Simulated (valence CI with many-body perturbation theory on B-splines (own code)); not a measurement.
**E1 line list for Bh XXVI**

Level of theory: configuration interaction combined with many-body perturbation theory (CI+MBPT): four valence electrons over a frozen Dirac-Fock core [Xe] 4f14 5d10, radial functions for each j: 8 s, 8 p, 9 d, 9 f, 6 g, 3 h, 2 i, with the one-electron correlation potential Σ1 (screened to all orders), the two-electron term Σ2, the three-electron term Σ3, Breit, model QED; selected single and double excitations, second order for the rest (own B-spline code, finite nucleus).

No measured spectrum was set against this ion. As an estimate, terms of the open shell hold to a few per cent of their energy, and close levels can change places; configurations with another count of f electrons can be misplaced by thousands of cm⁻¹. Core correlation moves these levels by up to 21000 cm⁻¹, and in measured spectra 5 to 20 % of such shifts remained as error; rates that hang on mixing are uncertain with them. The start configuration was taken from a lighter ion of the sequence.

Lines 51 to 100 of 191 in falling wavelength, among levels below 134570 cm⁻¹, chosen from the strongest by gf and those to the six lowest levels. Wavelengths and rates use the calculated energies, so an error of 2000 cm⁻¹ moves a line at 3472 Å by 6.9 % and its rate by three times that or more. Electric multipoles are in the length gauge, E1 and E2 with the static RPA response of the core. Weak lines are less certain than strong ones. Lines between different terms over intervals too small for the method are left out, as are lines whose strength nearly cancels. The highest levels of a list are the least certain.

Levels are named by their leading jj configuration (3d3/2^4 stands for four electrons in 3d with j = 3/2), which in mixed levels can hold well under half, so a name can repeat and another be missing. Letters in brackets count levels of one name in rising energy.

```tsv
λ vac (Å)	Upper	Lower	A (s⁻¹)	S (a.u.) with core polarisation	S without
3472	(5f5/2^3 5f7/2) J=2 [a]	(5f5/2^2 5f7/2 6s) J=2 [c]	2.28e+03	2.36e-04	3.47e-04
3462	(5f5/2^3 5f7/2) J=4	(5f5/2^2 5f7/2 6s) J=4 [c]	1.85e+03	3.40e-04	5.02e-04
3445	(5f5/2^3 5f7/2) J=4	(5f5/2^2 5f7/2 6s) J=3 [b]	2.20e+03	3.99e-04	5.86e-04
3371	(5f7/2^2 6s^2) J=2	(5f5/2^2 5f7/2 6s) J=3 [c]	2.18e+03	2.06e-04	3.04e-04
3358	(5f5/2^3 6s) J=2 [a]	(5f5/2^2 6s^2) J=2	9.04e+03	8.45e-04	1.25e-03
3338	(5f5/2^2 5f7/2 6s) J=5 [c]	(5f5/2 5f7/2 6s^2) J=6	2.25e+03	4.54e-04	6.82e-04
3331	(5f5/2 5f7/2 6s^2) J=2	(5f5/2^3 6s) J=2 [a]	2.38e+03	2.17e-04	3.23e-04
3324	(5f5/2^2 5f7/2 6s) J=6 [c]	(5f5/2 5f7/2 6s^2) J=6	7.37e+03	1.74e-03	2.56e-03
3320	(5f5/2 5f7/2 6s^2) J=4	(5f5/2^3 6s) J=5	2.87e+03	4.67e-04	6.90e-04
3247	(5f5/2^3 5f7/2) J=3 [b]	(5f5/2^2 5f7/2 6s) J=2 [c]	6.10e+03	7.21e-04	1.06e-03
3219	(5f5/2^3 5f7/2) J=8	(5f5/2^2 5f7/2 6s) J=7 [b]	3.57e+03	9.98e-04	1.47e-03
3198	(5f5/2^2 5f7/2 6s) J=5 [b]	(5f5/2 5f7/2 6s^2) J=5	7.27e+02	1.29e-04	1.90e-04
3189	(5f5/2^4) J=2	(5f5/2^3 6s) J=3	7.27e+03	5.81e-04	8.47e-04
3167	(5f5/2^3 5f7/2) J=3 [a]	(5f5/2^2 5f7/2 6s) J=3 [c]	1.57e+03	1.72e-04	2.51e-04
3133	(5f5/2^2 5f7/2 6s) J=3 [d]	(5f5/2 5f7/2 6s^2) J=2	1.83e+03	1.95e-04	2.88e-04
3128	(5f5/2^2 5f7/2 6s) J=4 [b]	(5f5/2 5f7/2 6s^2) J=3	1.69e+03	2.29e-04	3.42e-04
3119	(5f5/2^2 5f7/2 6s) J=4 [b]	(5f5/2 5f7/2 6s^2) J=4	5.38e+02	7.25e-05	1.06e-04
3076	(5f5/2^3 5f7/2) J=4	(5f5/2^2 5f7/2 6s) J=4 [b]	4.66e+03	6.03e-04	8.83e-04
3003	(5f5/2 5f7/2 6s^2) J=5	(5f5/2^3 6s) J=4	2.03e-02	2.99e-09	1.12e-08
2852	(5f5/2^2 5f7/2 6s) J=1 [a]	(5f5/2^2 6s^2) J=0	2.50e+03	8.59e-05	1.24e-04
2824	(5f5/2^3 5f7/2) J=2 [b]	(5f5/2^2 5f7/2 6s) J=2 [c]	3.00e+03	1.67e-04	2.42e-04
2821	(5f5/2^2 5f7/2 6s) J=3 [b]	(5f5/2 5f7/2 6s^2) J=3	4.82e+03	3.74e-04	5.50e-04
2810	(5f5/2^2 5f7/2 6s) J=4 [c]	(5f5/2 5f7/2 6s^2) J=3	1.92e+03	1.89e-04	2.80e-04
2797	(5f5/2^3 5f7/2) J=7	(5f5/2^2 5f7/2 6s) J=8	2.21e+03	3.57e-04	5.23e-04
2787	(5f5/2^3 5f7/2) J=6	(5f5/2^2 5f7/2 6s) J=6 [b]	6.37e+02	8.86e-05	1.31e-04
2701	(5f5/2^3 5f7/2) J=3 [a]	(5f5/2^2 5f7/2 6s) J=4 [c]	6.36e+03	4.33e-04	6.25e-04
2700	(5f5/2^2 5f7/2 6s) J=2 [d]	(5f5/2 5f7/2 6s^2) J=2	2.16e+03	1.05e-04	1.56e-04
2691	(5f5/2^3 5f7/2) J=3 [a]	(5f5/2^2 5f7/2 6s) J=3 [b]	2.51e+03	1.69e-04	2.51e-04
2665	(5f7/2^2 6s^2) J=2	(5f5/2^2 5f7/2 6s) J=2 [b]	3.00e+03	1.40e-04	2.09e-04
2645	(5f5/2^4) J=2	(5f5/2^3 6s) J=2 [b]	1.93e+03	8.80e-05	1.34e-04
2586	(5f5/2^2 5f7/2 6s) J=5 [d]	(5f5/2 5f7/2 6s^2) J=6	9.20e+03	8.65e-04	1.28e-03
2568	(5f5/2^3 5f7/2) J=2 [b]	(5f5/2^2 5f7/2 6s) J=3 [c]	2.16e+03	9.01e-05	1.33e-04
2564	(5f5/2^3 5f7/2) J=8	(5f5/2^2 5f7/2 6s) J=8	6.47e+03	9.16e-04	1.34e-03
2563	(5f5/2^3 6s) J=2 [b]	(5f5/2^2 6s^2) J=2	2.54e+02	1.05e-05	1.40e-05
2536	(5f5/2^3 5f7/2) J=3 [a]	(5f5/2^2 5f7/2 6s) J=2 [b]	8.72e+03	4.92e-04	7.20e-04
2533	(5f5/2 5f7/2 6s^2) J=1	(5f5/2^3 6s) J=2 [a]	8.25e+03	1.99e-04	2.92e-04
2525	(5f5/2^2 5f7/2 6s) J=6 [b]	(5f5/2 5f7/2 6s^2) J=5	2.49e+03	2.57e-04	3.74e-04
2515	(5f5/2^3 5f7/2) J=3 [b]	(5f5/2^2 5f7/2 6s) J=4 [c]	7.61e+03	4.18e-04	6.08e-04
2512	(5f5/2 5f7/2^2 6s) J=2	(5f5/2^4) J=2	1.78e+03	6.97e-05	1.02e-04
2506	(5f5/2^3 5f7/2) J=3 [b]	(5f5/2^2 5f7/2 6s) J=3 [b]	1.06e+04	5.75e-04	8.46e-04
2443	(5f5/2^3 5f7/2) J=7	(5f5/2^2 5f7/2 6s) J=6 [b]	1.27e+03	1.37e-04	2.06e-04
2431	(5f5/2^2 5f7/2 6s) J=3 [c]	(5f5/2 5f7/2 6s^2) J=4	1.86e+03	9.26e-05	1.39e-04
2431	(5f5/2 5f7/2 6s^2) J=4	(5f5/2^3 6s) J=4	1.28e+03	8.16e-05	1.22e-04
2431	(5f5/2^3 5f7/2) J=4	(5f5/2^2 5f7/2 6s) J=5 [b]	2.56e+03	1.63e-04	2.36e-04
2425	(5f5/2 5f7/2 6s^2) J=3	(5f5/2^3 6s) J=4	1.59e+02	7.86e-06	1.15e-05
2389	(5f5/2^3 5f7/2) J=2 [a]	(5f5/2^2 5f7/2 6s) J=1 [a]	8.08e+03	2.72e-04	3.94e-04
2374	(5f5/2 5f7/2^2 6s) J=7	(5f5/2 5f7/2 6s^2) J=6	1.99e+03	1.97e-04	2.95e-04
2371	(5f5/2^3 5f7/2) J=3 [b]	(5f5/2^2 5f7/2 6s) J=2 [b]	3.40e+03	1.57e-04	2.30e-04
2327	(5f5/2^3 5f7/2) J=4	(5f5/2^2 5f7/2 6s) J=3 [a]	3.55e+03	1.99e-04	2.92e-04
2305	(5f5/2^3 5f7/2) J=3 [b]	(5f5/2^2 5f7/2 6s) J=4 [b]	1.47e+03	6.23e-05	9.18e-05
```

Cost: the calculation behind this took 8 min (wall time) on one thread of Arm Neoverse V1. The host was shared with other jobs.
